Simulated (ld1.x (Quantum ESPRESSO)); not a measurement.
# tantalum (Ta) ultrasoft: all-electron and pseudo phase curves

Ta, ultrasoft, made with ld1.x (Quantum ESPRESSO) 7.5 (PBE, scalar-relativistic). Core [Kr] 4d10, reference 4f14 5s2 5p6 5d3 6s0 6p0 (charge +2). Waves: 5s (bound): rcut 1.40, rcutus 1.65 bohr; 6s (bound, empty): rcut 1.40, rcutus 1.65 bohr; 5p (bound): rcut 1.65, rcutus 2.00 bohr; 6p (bound, empty): rcut 1.65, rcutus 2.00 bohr; 5d (bound): rcut 2.60, rcutus 2.85 bohr; 5d channel at -1 Ry: rcut 2.60, rcutus 2.85 bohr; 4f (bound): rcut 1.00, rcutus 1.20 bohr; 4f channel at -2.3 Ry: rcut 1.00, rcutus 1.20 bohr. Local part: all-electron potential smoothed inside 2.30 bohr (lloc = -1). Core correction: none. Augmentation charge: PSQ, radius 0.95 bohr.

The phase is arctan(r·u′/u) with u = r·R(r), unwrapped; energies in Ry, scanned from -9 to 5 Ry. A pole is an energy at which the radial function vanishes at the test radius. The pseudo phase is shifted by a multiple of π to meet the all-electron one at the reference energy, and phase errors are pseudo minus all-electron; the curves can meet again beyond the range given. Levels narrower than the energy grid can be missing from the lists of poles. n/a: not evaluated, since a narrow level or a reset projector energy made the automatic matching unsafe.

| channel | radius (bohr) | reference energy (Ry) | poles, all-electron | poles, pseudo | unbroken range about the reference energy with phases within 0.05 rad | phase error 1 Ry above the reference energy (rad) |
| --- | --- | --- | --- | --- | --- | --- |
| s | 3.09 | -1.35 | -0.08 | -0.08 | n/a | n/a |
| p | 3.09 | -0.92 | -4.01, 1.18 | -4.01, 1.15 | below 3.1 | -0.001 |
| d | 3.09 | -1.35 | -1.04, 3.42 | -1.04, 3.37 | the whole range | -0.000 |
| f | 3.09 | -2.96 | -2.93, 1.76 | -2.93, 1.80 | below 3.1 | +0.000 |

Phases in the p channel:

```csv
E (Ry),all-electron,pseudo
-9.00,1.452,1.452
-8.52,1.448,1.448
-8.04,1.444,1.444
-7.56,1.438,1.438
-7.08,1.433,1.433
-6.60,1.426,1.426
-6.12,1.418,1.418
-5.64,1.408,1.408
-5.16,1.396,1.396
-4.68,1.377,1.377
-4.20,1.304,1.304
-3.72,-1.751,-1.751
-3.24,-1.794,-1.794
-2.76,-1.834,-1.834
-2.28,-1.892,-1.892
-1.80,-1.995,-1.995
-1.32,-2.243,-2.243
-0.84,-3.120,-3.120
-0.36,-4.192,-4.193
0.12,-4.505,-4.506
0.60,-4.630,-4.631
1.08,-4.701,-4.704
1.56,-4.754,-4.758
2.04,-4.802,-4.809
2.52,-4.855,-4.871
3.00,-4.929,-4.970
3.48,-5.066,-5.212
3.96,-5.452,-6.351
4.44,-6.755,-7.428
4.92,-7.436,-7.656
```

Cost: the calculation behind this took 3.5 s of wall time on one thread (processor not recorded).
